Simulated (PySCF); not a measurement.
**Removal energies of Md(73+) from EOM-IP-GCCSD**

Reference: closed-shell Md(73+), [Ar] 3d10; one electron is removed. Calculated with PySCF 2.14, two-component X2C-1e with screened spin-orbit coupling, an even-tempered Gaussian basis (17 s from 9.7 bohr⁻², ratio 2.6; 15 p from 13 bohr⁻², ratio 2.6; 10 d from 13 bohr⁻², ratio 2.6; 5 f from 13 bohr⁻², ratio 2.8); frozen [Ar]; the 94 highest virtual spinors dropped; of the others 70 kept and the rest restored at second order. No Breit or QED terms. Binding energies in eV.

| level | Koopmans | second order | EOM-CCSD |
| --- | --- | --- | --- |
| 3d3/2 | 9745.1 | 9744.3 | 9744.4 |
| 3d5/2 | 9444.9 | 9444.4 | 9444.5 |

For comparison, the ionisation energy of Md(73+) is 9430 ± 90 eV (theoretical estimate listed by NIST; NIST Atomic Spectra Database, ionization energies).

Cost: the PySCF run behind this took 2.8 s of wall time on one thread of Arm Neoverse V2. The host was shared, so the time is rough. Work shared with other runs, such as the integrals, isn't counted.
